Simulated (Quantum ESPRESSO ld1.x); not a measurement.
Task: Species: Th LI. Configuration: [Kr] 4d4. All-electron calculation, scalar-relativistic Kohn-Sham, LDA (Slater exchange, Perdew-Zunger correlation), spin-polarised, spherical densities, point nucleus; open shells are filled with parallel spins first. Program: ld1.x of Quantum ESPRESSO 7.5. Some entries of the table are withheld. Estimate them.

orbital,occ.,eigenvalue (hartree),<r> (bohr),<1/r> (bohr^-1)
1s up,1,-4135.28,0.01409,118.2
1s down,1,-4135.27,0.01409,118.2
2s up,1,-843.027,0.05918,27.84
2s down,1,-842.816,0.05918,27.85
2p up,3,-720.699,0.05485,23.49
2p down,3,-720.515,0.05484,23.49
3s up,1,-278.473,0.1513,10.39
3s down,1,-278.328,0.1512,10.39
3p up,3,-244.124,0.1544,9.167
3p down,3,-243.968,0.1544,9.171
3d up,5,-214.206,0.1398,8.526
3d down,5,-214.010,0.1398,8.527
4s up,1,-127.632,0.3055,4.962
4s down,1,-127.142,0.3056,4.960
4p up,3,-115.084,0.3196,4.491
4p down,3,-114.603,0.3197,4.488
4d up,4,-103.245,0.3174,4.185
4d down,0,-102.761,0.3177,4.183
5s up,0,-72.6248,(1),2.850
5s down,0,-72.3836,(2),2.842
5p up,0,-66.9302,0.5491,2.633
5p down,0,-66.7112,0.5504,2.626

Result: 
(1) 5s up <r> (bohr): 0.5239
(2) 5s down <r> (bohr): 0.5251

Run time: the calculation behind this needed 0.83 s (wall time) on one thread (processor not recorded).
